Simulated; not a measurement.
Reaction (redistribution): `CN[SiH2]NC` + `CB(C)F` → `CN[SiH2]F` + `CNB(C)C`

Computed with an electronic-structure code on PBE0-D4/def2-TZVP structures; ΔE is electronic, products minus reactants. CBS: MP2 limit from def2 TZ/QZ plus the TZ coupled-cluster correction, frozen cores. DFT in def2-TZVPP. Each species was taken in one conformer, which may not be the lowest.

| level | ΔE (eV) |
| --- | --- |
| ωB97X-V | -0.76 |
| PBE0 | -0.77 |
| CCSD(T)/def2-TZVPP | -0.81 |
| MP2/CBS(def2) | -0.86 |

(1) What does CCSD(T)/CBS give? (An estimate is asked.)

Largest T1 diagnostic among the species: 0.011.

## Answers

(1) The calculation gave: -0.83 eV. The listed levels differ from it by 0.07, 0.06, 0.02, -0.03 eV.

In def2-TZVPP, CCSD(T) changes the Hartree–Fock value by −0.11 eV (the triples alone add −0.01 eV) and MP2 changes it by −0.13 eV.

CCSD(T)/CBS has its own doubt, a few kJ/mol and more with outer-core shells, so smaller differences from it don't rank the levels.

Wall times of runs on species here: CCSD(T)/def2-TZVPP single point (4 runs), 12 s to 19 min each. They ran on 2 to 4 threads of various AMD EPYC and Arm Neoverse processors, plus one NVIDIA H100 GPU for one of the runs. Shared hosts and GPUs; development build.
